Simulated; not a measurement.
Molecule: TeCl₂ (charge 0, triplet). 
Coordinates optimised at B3LYP-D3(BJ)/def2-TZVP:
```xyz
3

Te     0.0486     0.0500     0.7066
Cl     1.0466     1.2459    -1.0183
Cl    -1.1952    -1.3987    -1.1430
```
Charge 0, spin multiplicity 3.

Basis-set convergence of Hartree-Fock and CCSD correlation energies (hartree) with the program. Cores are frozen in MP2, double hybrids, RPA and coupled cluster. Open shells: UHF or UKS. Spin-orbit coupling is left out. The frozen core is the preceding noble-gas configuration, with the filled d and f shells of earlier blocks. In def2 rows, elements after Kr have scalar-relativistic effective core potentials.

| basis | functions | E(HF) | E(corr, CCSD) |
|---|---|---|---|
| def2-SVPD | 89 | -1185.70073 | -0.41099 |
| def2-TZVPPD | 161 | (withheld) | (withheld) |

Task: What belongs in the gaps?

Result: 
- def2-TZVPPD, E(HF): -1186.01532
- def2-TZVPPD, E(corr, CCSD): -0.53530
